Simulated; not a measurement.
```xyz
13

C    -0.794    1.959   -0.769
N    -0.418    1.336    0.449
Mo    0.150    0.111    1.508
F     1.742    0.714    2.283
F    -1.250   -0.349    2.659
N     0.518   -1.262    0.548
C     0.656   -2.062   -0.616
H    -0.662    1.289   -1.624
H    -0.186    2.855   -0.933
H    -1.844    2.264   -0.725
H     0.040   -2.962   -0.527
H     1.698   -2.373   -0.735
H     0.350   -1.521   -1.518
```

Charge 0, multiplicity 1. Mo: def2 effective core potential.

Problem. List the CAM-B3LYP/def2-TZVPP orbital energies in eV. (Estimate.)

Solution. The calculation gave: Occupied: -672.89, -672.89, -392.08, -392.08, -280.07, -280.07, -74.95, -47.82, -47.73, -47.65, -33.17, -32.91, -25.77, -25.65, -19.79, -19.70, -14.79, -14.73, -14.72, -14.62, -14.51, -14.03, -14.01, -13.88, -13.55, -13.54, -12.99, -12.90, -10.33, -9.92, -9.27, -8.79. Lowest empty: -0.50, 0.03, 0.09, 0.78, 1.13, 1.27, 1.63, 1.91.
